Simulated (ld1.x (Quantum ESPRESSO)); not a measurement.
## Pm: ultrasoft pseudisation with PBE, scalar-relativistic reference atom.

- Element: promethium
- Generator: ld1.x (Quantum ESPRESSO) 7.5
- Type: ultrasoft
- Functional: PBE
- Relativity: scalar-relativistic
- Frozen core: [Kr] 4d10
- Valence charge: 15
- Reference configuration: 4f5 5s2 5p6 5d0 6s1 6p0 (charge +1)
- Partial waves: 5s (bound): rcut 1.85, rcutus 2.20 bohr; 6s (bound): rcut 1.85, rcutus 2.20 bohr; 5p (bound): rcut 2.25, rcutus 2.90 bohr; 6p (bound, empty): rcut 2.25, rcutus 2.90 bohr; 5d (bound, empty): rcut 3.30, rcutus 4.35 bohr; 5d channel at 1.85 Ry: rcut 3.30, rcutus 4.35 bohr; 4f (bound): rcut 0.90, rcutus 1.10 bohr; 4f channel at 1.2 Ry: rcut 0.90, rcutus 1.10 bohr
- Local potential: all-electron potential smoothed inside 1.00 bohr (lloc = -1)
- Core correction: none
- Augmentation charge: PSQ, radius 0.70 bohr

All-electron outer shells of the reference configuration (PBE, scalar-relativistic, ld1.x):

| shell | level (eV) | outermost node (bohr) | outermost maximum (bohr) |
| --- | --- | --- | --- |
| 4p | -242.68 | 0.31 | 0.58 |
| 4d | -128.75 | 0.29 | 0.60 |
| 5s | -47.94 | 0.70 | 1.29 |
| 5p | -28.72 | 0.75 | 1.46 |
| 6s | -8.31 | 1.73 | 3.50 |
| 4f | -8.15 | – | 0.64 |
| 5d | -7.27 | 0.86 | 2.12 |
| 6p | -5.27 | 2.06 | 4.43 |

Task: Is the overlap operator S = 1 + Σ q|β⟩⟨β| positive definite (Bessel basis up to 400 Ry)?

Result: No: its lowest eigenvalue is -0.889, in the p channel, so the generalised eigenproblem breaks down once the basis is large enough.

Its largest configuration-test error is -4.0 meV (4f5 5s2 5p6 5d0 6s0 6p0). Test run stopped at test 3 of 7 (negative rho).

The ghost test of this file was not conclusive. Its overlap operator is not positive definite in a basis up to 400 Ry (lowest eigenvalue s -0.24, p -0.89), so the file is unfit for use: the generalised eigenproblem breaks down once the basis is large enough, and its test numbers describe a broken file.

Timing: the calculation behind this took 1.6 s of wall time on one thread (processor not recorded).
